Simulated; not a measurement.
Cu(SPMe3)Me (C4H12CuPS). The state is a singlet with charge 0. Geometry r2SCAN-D4/def2-SVP, basis def2-TZVP.

| run | HOMO (eV) | LUMO (eV) |
| --- | --- | --- |
| A | -4.25 | -0.49 |
| B | -4.39 | -0.31 |
| C | -4.64 | -0.83 |
| D | -4.36 | -0.61 |
| E | -5.42 | 0.24 |

No other spin state of charge 0 was run. Another isomer (singlet) lies 0.17 eV lower at PBE0-D4/def2-TZVP; other spin states weren't run for this one.

Problem. The runs used BLYP, LDA (SPW92), PBE, PBE0, r2SCAN. Estimate which is which.

Solution. A BLYP (0 % exact exchange); B r2SCAN (0 % exact exchange); C LDA (SPW92) (0 % exact exchange); D PBE (0 % exact exchange); E PBE0 (25 % exact exchange). Exact exchange lowers occupied and raises empty levels; among semilocal functionals meta-GGAs tend to open the gap a little, and such runs are hard to tell apart. The gap grows from 3.75 eV (PBE) to 5.67 eV (PBE0).

Time and hardware: 5 timed runs behind this (inputs of 19 atoms) took 3.5 to 13 s of wall time each (median 7.5 s), on 4 threads of Arm Neoverse V1. The hosts were shared with other jobs. The program was a development build.
